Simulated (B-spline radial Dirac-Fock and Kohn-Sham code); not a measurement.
**Magnetic form factor of the 5d shell of Es²⁵⁺**

System: einsteinium as Es²⁵⁺, configuration [Xe] 4f14 5d6.

The computed values come from a radial finite-basis atomic code: configuration-average Dirac-Fock orbitals. ⟨j_K⟩ is the integral of the 5d radial density with the spherical Bessel function j_K(4πsr), s = sin θ/λ.

| s (Å⁻¹) | ⟨j0⟩ | ⟨j2⟩ | ⟨j4⟩ |
| --- | --- | --- | --- |
| 0 | 1.0000 | 0.0000 | 0.0000 |
| 0.05 | 0.9905 | 0.0038 | 0.0000 |
| 0.1 | 0.9626 | 0.0149 | 0.0001 |
| 0.15 | 0.9175 | 0.0325 | 0.0004 |
| 0.2 | 0.8574 | 0.0555 | 0.0011 |
| 0.25 | 0.7848 | 0.0824 | 0.0027 |
| 0.3 | 0.7030 | 0.1115 | 0.0053 |
| 0.35 | 0.6154 | 0.1409 | 0.0092 |
| 0.4 | 0.5254 | 0.1689 | 0.0146 |
| 0.45 | 0.4361 | 0.1941 | 0.0217 |
| 0.5 | 0.3505 | 0.2149 | 0.0304 |
| 0.6 | 0.1997 | 0.2404 | 0.0517 |
| 0.7 | 0.0856 | 0.2420 | 0.0761 |
| 0.8 | 0.0121 | 0.2218 | 0.1000 |
| 0.9 | -0.0245 | 0.1860 | 0.1194 |
| 1 | -0.0326 | 0.1420 | 0.1316 |
| 1.1 | -0.0222 | 0.0973 | 0.1352 |
| 1.2 | -0.0027 | 0.0577 | 0.1302 |
| 1.4 | 0.0365 | 0.0052 | 0.1010 |
| 1.6 | 0.0547 | -0.0109 | 0.0612 |

Radial moments of the shell: ⟨r²⟩ = 0.5154, ⟨r⁴⟩ = 0.3707, ⟨r⁶⟩ = 0.3419 in powers of bohr.
